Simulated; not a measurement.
Reactions of BFH4Si, SMILES `FB[SiH3]`.

Gas-phase electronic energies from the program, PBE0-D4/def2-TZVP geometries. CBS: MP2 limit from def2 TZ/QZ plus the TZ coupled-cluster correction, frozen cores. This one scheme is used for every species. Functionals use def2-TZVPP. B3LYP here is the variant with VWN-RPA as its local correlation; programs differ in this. For Ge outer-core shells are correlated without core-valence functions, which leaves a few kJ/mol of doubt a bond. Scalar relativity is left out up to krypton. One conformer a species, not always the lowest.

```tsv
reaction	CCSD(T)/CBS(def2) (eV)
`FB[SiH3]` + `OCF` → `FCOB[SiH3]` + H–F	?
`FB[SiH3]` + `N[SiH2]C=O` → `O=CBF` + `N[SiH2][SiH3]`	-0.27
`FB[SiH3]` + NH₃ → `NBF` + SiH₄	-1.69
`FB[SiH3]` + `FCCl` → `FBC(F)Cl` + SiH₄	-0.28
`FB[SiH3]` → `B[SiH2]F`	?
`FB[SiH3]` + `OBN[SiH3]` → `FBN[SiH3]` + `OB[SiH3]`	-0.20
`FB[SiH3]` + `C[S][GeH2][Cl]` → `CSB(F)[SiH3]` + `[Cl][GeH3]`	-0.39
`FB[SiH3]` + HCl → `[SiH3]BCl` + H–F	0.37
`FB[SiH3]` + `[NH2][GeH2][OH]` → `[NH2][GeH2][O]BF` + SiH₄	?
`FB[SiH3]` + `NCOC=O` → `NCBF` + `O=CO[SiH3]`	-1.65
```

(1) Fill in the missing values. (Estimate.)

Largest T1 diagnostic: 0.016, for `O=CO[SiH3]`.

Results:

(1) The calculation gave: `FB[SiH3]` + `OCF` → `FCOB[SiH3]` + H–F: +0.03 eV; `FB[SiH3]` → `B[SiH2]F`: +0.12 eV; `FB[SiH3]` + `[NH2][GeH2][OH]` → `[NH2][GeH2][O]BF` + SiH₄: -2.03 eV.

Wall times of runs on species here (2 to 11 atoms): PBE0-D4/def2-TZVPP single point (26 runs), 0.15 to 7.5 s each; PBE0-D4/def2-TZVP vibrational analysis (24 runs), 1.2 s to 2.7 min each. They ran on 2 to 4 threads of various AMD EPYC, Arm Neoverse and Intel Xeon processors (where recorded). Some hosts were shared, and the program was a development build.
